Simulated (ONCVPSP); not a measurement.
## protactinium (Pa): one change to an ONCV potential, before and after

ONCVPSP 4.0.1 input, shortened (lines: element, Z, core and valence counts, functional; n l f; lmax; l rc ep ncon nbas qcut; lloc lpopt rc5 dvloc0; l nproj debl; icmod fcfact rcfact), PBE, scalar-relativistic:

```
  Pa 91.00   13    5        4      upf
    1    0    2.00
    2    0    2.00
    2    1    6.00
    3    0    2.00
    3    1    6.00
    3    2   10.00
    4    0    2.00
    4    1    6.00
    4    2   10.00
    4    3   14.00
    5    0    2.00
    5    1    6.00
    5    2   10.00
    5    3    2.00
    6    0    2.00
    6    1    6.00
    6    2    1.00
    7    0    1.50
    3
    0    2.10    0.00    5    8    4.50
    1    1.90    0.00    5    8    3.50
    2    4.00    0.00    4    8    4.40
    3    1.70    0.00    4    9    9.60
    4    2    1.50    6.00
    0    2    2.40
    1    2    2.30
    2    2    2.10
    3    3    1.20
    3    2.25    1.40
```

All-electron outer shells of the reference configuration (PBE, scalar-relativistic, ld1.x):

```json
{"shell": "5d", "level (eV)": "-95.94", "outermost node (bohr)": "0.43", "outermost maximum (bohr)": "0.82"}
{"shell": "6s", "level (eV)": "-48.52", "outermost node (bohr)": "0.80", "outermost maximum (bohr)": "1.39"}
{"shell": "6p", "level (eV)": "-25.25", "outermost node (bohr)": "0.91", "outermost maximum (bohr)": "1.65"}
{"shell": "7s", "level (eV)": "-6.57", "outermost node (bohr)": "1.79", "outermost maximum (bohr)": "3.50"}
{"shell": "5f", "level (eV)": "-5.18", "outermost node (bohr)": "0.45", "outermost maximum (bohr)": "1.11"}
{"shell": "6d", "level (eV)": "-4.98", "outermost node (bohr)": "1.10", "outermost maximum (bohr)": "2.43"}
```

Change: s: nbas 10.

Cutoffs: the cutoffs (Ha) at which the residual kinetic energy of the hardest occupied pseudo-wave falls to 1 and 0.1 mHa per electron; they do not see the model core or the augmentation charge, which bear on the density cutoff. Errors are all-electron minus pseudo energies relative to the spin-unpolarised reference configuration.

Problem. Predict the effect on cutoff, ghosts and configuration errors.

Solution. The potential gets neither clearly harder nor softer (43 Ha and 52 Ha → 43 Ha and 60 Ha); a bound ghost appears in s, which as a rule spoils a file; the errors of the 4 common tests hardly move; the range in which the s phases agree narrows (upper end at the end of the scan → 1.0).

| quantity | base | changed |
| --- | --- | --- |
| cutoff, loose | 43 Ha | 43 Ha |
| cutoff, tight | 52 Ha | 60 Ha |
| loose cutoff by channel | s 25 Ha, p 43 Ha, d 4.7 Ha, f 37 Ha | s 12 Ha, p 43 Ha, d 4.7 Ha, f 37 Ha |
| bound ghosts | none | s |
| GHOST(+) flags under 300 eV | s at 197.7 eV | s at 219.3 eV |
| error for 5f2 6s2 6p6 6d1 7s2, meV [ΔE -2.67 eV] | +1.5 | +1.4 |
| error for 5f2 6s2 6p6 6d1 7s1, meV [ΔE 3.91 eV] | -2.1 | -2.1 |
| error for 5f2 6s2 6p6 6d1 7s0, meV [ΔE 15.74 eV] | -8.2 | -9.0 |
| error for 5f2 6s2 6p6 6d1.5 7s1.5, meV [ΔE -1.76 eV] | -0.5 | -0.7 |
| s: phases at 2.13 bohr within 0.05 rad from the reference energy up to (Ha; the scan ends near 5) | to the end of the scan | 1.0 |
| p: phases at 1.92 bohr within 0.05 rad from the reference energy up to (Ha; the scan ends near 5) | 3.8 | 3.8 |
| d: phases at 4.06 bohr within 0.05 rad from the reference energy up to (Ha; the scan ends near 5) | 4.3 | 4.3 |
| f: phases at 1.73 bohr within 0.05 rad from the reference energy up to (Ha; the scan ends near 5) | to the end of the scan | to the end of the scan |
| rms error of d²Exc/dni dnj with the model core, mHa | 2.34 | 2.36 |

 A true bound ghost makes a file unfit for plane-wave use even where its test errors are small: the radial tests pick states by their node count and pass the ghost by.

Cost: two timed runs behind this needed 11 s of wall time each, on one thread (processor not recorded).
